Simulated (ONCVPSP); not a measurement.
## Logarithmic derivatives: Pm (Z = 61), ONCV

* Element: promethium
* Generator: ONCVPSP 4.0.1
* Type: optimised norm-conserving Vanderbilt (ONCV)
* Functional: PBE
* Relativity: scalar-relativistic
* Frozen core: [Kr] 4d10
* Valence charge: 15
* Reference configuration: 4f5 5s2 5p6 6s1.5 (charge +0.5)
* Partial waves: 5s+6s: rc 2.45 bohr, ncon 3, nbas 8, qcut 4.5 1/bohr, 2 projectors; 5p: rc 2.75 bohr, ncon 4, nbas 7, qcut 4 1/bohr, 1 projector; d scattering state at 0.19 Ha: rc 2.35 bohr, ncon 4, nbas 9, qcut 4.8 1/bohr, 2 projectors, debl 0.9 Ha; 4f: rc 1.05 bohr, ncon 3, nbas 7, qcut 16.6 1/bohr, 1 projector
* Local potential: polynomial inside 0.90 bohr (lpopt 3, dvloc0 0 Ha)
* Core correction: Teter function fitted to the true core (icmod 2), fcfact 0.15

In the d channel the program set the typed energies aside and used 0.050, 0.950 Ha.

The phase is arctan(r·R′/R) of the radial function R(r), unwrapped; energies in Ha, scanned from -3 to 5 Ha. A pole is an energy at which the radial function vanishes at the test radius. The pseudo phase is shifted by a multiple of π to meet the all-electron one at the reference energy, and phase errors are pseudo minus all-electron; the curves can meet again beyond the range given. Levels narrower than the energy grid can be missing from the lists of poles.

Problem. For each channel, where are the poles, and over which energies does the pseudopotential scatter like the atom?

Solution.

| channel | radius (bohr) | reference energy (Ha) | poles, all-electron | poles, pseudo | unbroken range about the reference energy with phases within 0.05 rad | phase error 1 Ha above the reference energy (rad) |
| --- | --- | --- | --- | --- | --- | --- |
| s | 2.49 | -0.22 | -1.50, 2.66 | -1.50, 2.49 | below 3.2 | -0.004 |
| p | 2.78 | -0.94 | -0.79, 2.38 | -1.79, -0.79, 2.29 | -1.8 to 3.4 | +0.006 |
| d | 2.38 | 0.05 | 0.83 | 0.83, 4.45 | below 2.5 | -0.000 |
| f | 1.06 | -0.18 | 1.83 | 1.92 | below 4.0 | +0.004 |

Note: ghosts flagged at negative energy: s at -139.6 eV, p at -48.8 eV; GHOST(+) flagged for d at 131.6 eV. A true bound ghost makes a file unfit for plane-wave use.

Phases in the p channel:

```json
{"E (Ha)": "-2.98", "all-electron": "1.375", "pseudo": "4.516"}
{"E (Ha)": "-2.54", "all-electron": "1.348", "pseudo": "4.489"}
{"E (Ha)": "-2.10", "all-electron": "1.304", "pseudo": "4.443"}
{"E (Ha)": "-1.66", "all-electron": "1.211", "pseudo": "1.220"}
{"E (Ha)": "-1.22", "all-electron": "0.690", "pseudo": "0.698"}
{"E (Ha)": "-0.78", "all-electron": "-1.581", "pseudo": "-1.580"}
{"E (Ha)": "-0.34", "all-electron": "-1.843", "pseudo": "-1.841"}
{"E (Ha)": "0.10", "all-electron": "-2.190", "pseudo": "-2.183"}
{"E (Ha)": "0.54", "all-electron": "-3.501", "pseudo": "-3.500"}
{"E (Ha)": "0.98", "all-electron": "-4.341", "pseudo": "-4.348"}
{"E (Ha)": "1.42", "all-electron": "-4.549", "pseudo": "-4.555"}
{"E (Ha)": "1.86", "all-electron": "-4.642", "pseudo": "-4.650"}
{"E (Ha)": "2.30", "all-electron": "-4.703", "pseudo": "-4.713"}
{"E (Ha)": "2.74", "all-electron": "-4.755", "pseudo": "-4.771"}
{"E (Ha)": "3.18", "all-electron": "-4.813", "pseudo": "-4.846"}
{"E (Ha)": "3.62", "all-electron": "-4.905", "pseudo": "-5.002"}
{"E (Ha)": "4.06", "all-electron": "-5.154", "pseudo": "-5.878"}
{"E (Ha)": "4.50", "all-electron": "-6.686", "pseudo": "-7.454"}
{"E (Ha)": "4.94", "all-electron": "-7.534", "pseudo": "-7.678"}
```

Run time: the ONCVPSP run behind this needed 5.5 s on one thread (processor not recorded).
